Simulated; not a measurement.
C₆H₁₀CoO₆ (relaxed from a model of cis-Co(H2O)2(malonaldehydate)2, whose bonding it doesn't keep). Total charge 0; quartet. Geometry PBE-D4/def2-SVP, basis def2-TZVP.

```xyz
23

C     0.929   -2.237   -0.926
C     0.928   -2.978    0.260
C     0.813   -2.390    1.550
C    -1.605    2.226   -1.024
C    -2.761    1.768   -0.368
C    -2.791    0.720    0.581
Co    0.025    0.264    0.360
O     2.259    1.397   -1.258
O     1.573    1.313    1.271
O     0.721   -0.975   -1.057
O     0.615   -1.173    1.812
O    -0.416    1.773   -0.875
O    -1.817    0.017    1.008
H     1.406    1.864   -1.438
H     2.014    0.474   -1.504
H     2.091    1.425    0.403
H     2.044    0.636    1.797
H     1.146   -2.788   -1.873
H     1.109   -4.060    0.195
H     0.942   -3.083    2.422
H    -1.723    3.068   -1.746
H    -3.713    2.264   -0.607
H    -3.790    0.473    1.016
```

```csv
run,HOMO (eV),LUMO (eV)
A,-6.84,-1.68
B,-4.98,-3.09
C,-4.50,-3.65
D,-6.66,-1.82
```

Single mean-field runs in def2-TZVP are fitted with def2-universal-jkfit. In the quartet geometry the species has come apart into loosely held pieces.

HOMO and LUMO are taken over both spins.

Q: The runs used PBE, PBE0, r2SCAN, r2SCAN0. Estimate which is which.

A: A r2SCAN0 (25 % exact exchange); B r2SCAN (0 % exact exchange); C PBE (0 % exact exchange); D PBE0 (25 % exact exchange). Exact exchange lowers occupied and raises empty levels; among semilocal functionals meta-GGAs tend to open the gap a little, and such runs are hard to tell apart. The gap grows from 0.84 eV (PBE) to 5.16 eV (r2SCAN0).

Cost: 4 timed runs behind this (inputs of 23 atoms) needed 6 to 11 s of wall time each, on one NVIDIA H100 GPU, with 2 threads of AMD EPYC 7R13. For example: PBE-D4/def2-TZVP single point, 7.5 s. Launch command: `dft run in.yaml --threads 2 --pin off --events-out ev --progress --plain --max-ram 22528MiB --backend cuda --devices 0, --max-vram 18GiB`. The hosts and some GPUs were shared, so the times are rough. The program was a development build.
